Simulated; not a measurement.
Computed order of ionisation of uranium. At each step one electron was removed from each of the four highest sub-shells of the ion before, moves of one valence electron (up to charge 6) and mostly the configuration listed by NIST too were tried, and the lowest configuration was kept. Method: Dirac Kohn-Sham, BLYP, spin-unpolarised, spherical densities, finite nucleus; Fermi nuclear charge, rms radius of each element as measured or else 0.836 A^(1/3) + 0.57 fm; computed with a radial shooting solver on a logarithmic mesh with Libxc functionals. Sub-shells are occupied by j as written (lower j first in brackets).

species                      lowest configuration found  NIST configuration  margin to the next tried (eV)  IE (eV)  NIST IE (eV)       kind
U        [Rn] 5f(5/2: 3, 7/2: 0) 6d(3/2: 1, 5/2: 0) 7s2                same                          0.147    5.510         6.194       exp.
U+                          [Rn] 5f(5/2: 3, 7/2: 0) 7s2                same                          0.762   12.196          11.6       exp.
U2+                             [Rn] 5f(5/2: 4, 7/2: 0)                same                          0.499   19.302          19.8       exp.
U3+                             [Rn] 5f(5/2: 3, 7/2: 0)                same                          4.053   32.564            37       exp.
U4+                             [Rn] 5f(5/2: 2, 7/2: 0)                same                          7.736   47.353            46     theory
U5+                             [Rn] 5f(5/2: 1, 7/2: 0)                same                         11.781   63.386            62  semi-emp.
U6+                                                [Rn]                same                         11.537   89.276            89     theory
U7+                             [Hg] 6p(1/2: 2, 3/2: 3)                same                         12.134   102.68           101     theory
U8+                             [Hg] 6p(1/2: 2, 3/2: 2)                same                         12.707   116.42           116     theory
U9+                             [Hg] 6p(1/2: 2, 3/2: 1)                same                         13.293   130.48           129     theory
U10+                            [Hg] 6p(1/2: 2, 3/2: 0)                same                         13.891   159.32           158     theory
U11+                            [Hg] 6p(1/2: 1, 3/2: 0)                same                         21.706   175.25           173     theory
U12+                                               [Hg]                same                         22.177   214.11           210     theory
U13+                                 [Xe] 4f14 5d10 6s1                same                         68.583   231.61           227     theory

Reference values: NIST Atomic Spectra Database (exp. = measured, semi-emp. = semi-empirical, theory = theoretical value adopted there). Spin polarisation and multiplet splitting are left out, so open shells lie too high by an amount that depends on their filling.

Beside tabulated values, note that spin-unpolarised runs miss the spin-polarisation part of the exchange energy of open shells.

Cost: 15 timed runs behind this took 0.21 to 5.8 s of wall time each (median 0.23 s), on one thread (processor not recorded).
